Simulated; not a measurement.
Ideal-gas functions of C₂H₄BrFO (`COC(F)Br`) at 500 K and 1 bar, from a frequency run at PBE0-D4/def2-TZVP.

Molar mass 142.96 g/mol, point group C1 (symmetry number 1), electronic degeneracy 1, moments of inertia 67.254, 299.563, 353.32 u Å². Harmonic wavenumbers (cm⁻¹, unscaled): 94, 163, 238, 313, 335, 594, 782, 1018, 1057, 1162, 1174, 1236, 1294, 1371, 1473, 1483, 1501, 3034, 3071, 3114, 3173.

Use S(trans) = R[1.5 ln M + 2.5 ln T − 1.1517]; rotational temperatures θ = 24.2544 K / I; S(rot) = R[ln(√π/σ · √(T³/θAθBθC)) + 1.5]; for each mode x = 1.438777 ν̃/T, S = R[x/(eˣ − 1) − ln(1 − e⁻ˣ)] and H = RT x/(eˣ − 1); 1 cm⁻¹ = 0.0119627 kJ/mol; R = 8.31446 J/(mol·K).

By hand: the entropy, in J/(mol·K).

Translation 181.5. Rotation: θ = 0.3606, 0.081, 0.0686 K, giving 120.6. Vibration, mode by mode: 19.21, 14.68, 11.62, 9.46, 8.93, 4.80, 3.13, 1.83, 1.68, 1.32, 1.28, 1.11, 0.97, 0.81, 0.64, 0.62, 0.60, 0.01, 0.01, 0.01, 0.01, in all 82.7. Electronic 0.0. Sum 384.8 J/(mol·K).

By hand: H − E and G − E in kJ/mol, counted from the electronic energy.

Zero-point energy ½ × 27680 × 0.0119627 = 165.6; thermal vibration 21.7; translation, rotation and pV give 4 RT = 16.6. H − E = 203.9 kJ/mol, and G − E = 203.9 − 500 × 384.8/1000 = 11.5 kJ/mol.

Vibration gives 21 % of the entropy, 19.2 J/(mol·K) of it from the mode under 150 cm⁻¹: soft modes count most, and the harmonic formula is weakest for them. The sum counts one conformer and one mirror image; others add a mixing term.

Wall times of runs on this molecule (9 atoms): PBE0-D4/def2-TZVP relaxation, 19 s; PBE0-D4/def2-TZVP vibrational analysis, 1.8 min. They ran on 4 threads of AMD EPYC 7B13. The hosts were shared, and the program was a development build.
